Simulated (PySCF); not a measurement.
A side-by-side comparison of computed properties.

First species: C3H5FS.
Atom-mapped SMILES: `[CH3:1][C:2](=[S:3])[CH2:4][F:5]` (hydrogens: H6, H7, H8 on C1; H9, H10 on C4)

Geometry (GFN2-xTB, Å), atoms numbered from 1 in this order:
```xyz
10
C3H5FS angstrom
C     -1.256    0.052   -0.300
C      0.079    0.605    0.031
S      0.386    2.194    0.142
C      1.188   -0.374    0.272
F      0.775   -1.674    0.146
H     -1.186   -0.567   -1.196
H     -1.594   -0.602    0.504
H     -1.975    0.850   -0.457
H      2.001   -0.221   -0.449
H      1.592   -0.258    1.285
```

Second species: C4H9ClO2Si2.
Z-matrix (Å and degrees, GFN2-xTB geometry), rows numbered from 1:
```
C 
C   1  1.5062
O   2  1.2154  1  122.38
C   2  1.4793  1  116.98  3  -177.88
C   4  1.5302  2  108.93  1  -154.06
Si  5  1.9071  4  105.14  2   -67.71
Cl  6  2.0180  5  108.51  4  -141.03
O   6  1.6579  5   97.47  4   -32.02
Si  8  1.6185  6  119.70  5     7.75
H   1  1.0898  2  108.45  3  -102.15
H   1  1.0867  2  110.70  3   139.18
H   1  1.0869  2  110.38  3    16.68
H   4  1.0887  2  112.07  1   -27.29
H   5  1.0923  4  109.95  2   173.53
H   5  1.0903  4  110.15  2    55.35
H   6  1.4421  5  126.94  4    87.17
H   9  1.4575  4  109.16  2  -166.14
H   9  1.4529  4  114.48  2   -33.71
```

Levels: PBE0/pcSseg-1 for HOMO energy, LUMO energy and HOMO–LUMO gap. Geometries: GFN2-xTB. All species are isolated and taken at one optimised geometry, non-relativistic unless stated; the electronic structure was computed with PySCF and density fitting.

The conformers computed, where there is a choice (atom-mapped SMILES and torsion angles):
- `[CH3:1][C:2](=[S:3])[CH2:4][F:5]`: C1–C2–C4–F5 0°

The conformers of `CC(=O)[C@@H]1C[Si@@H](Cl)O[SiH2]1` aren't listed.

```csv
property,column X,column Y
HOMO energy,-7.64 eV,-6.68 eV
LUMO energy,-0.85 eV,-2.24 eV
HOMO–LUMO gap,6.79 eV,4.44 eV
```

**Question.** Which column belongs to which species?

**Answer.** Column X is the second species and column Y the first. The first has 10 atoms and 48 electrons, the second 18 and 94.

**Question.** How does each property change from the first species to the second?

**Answer.** HOMO energy -0.96 eV; LUMO energy +1.39 eV; HOMO–LUMO gap +2.35 eV.

Of two timed runs behind this (PBE0/pcSseg-1 NMR shielding; inputs of 10 to 18 atoms), the shorter needed 15 s of wall time and the longer 94 s, on one thread of Arm Neoverse N1. The hosts were shared, so the times are rough.
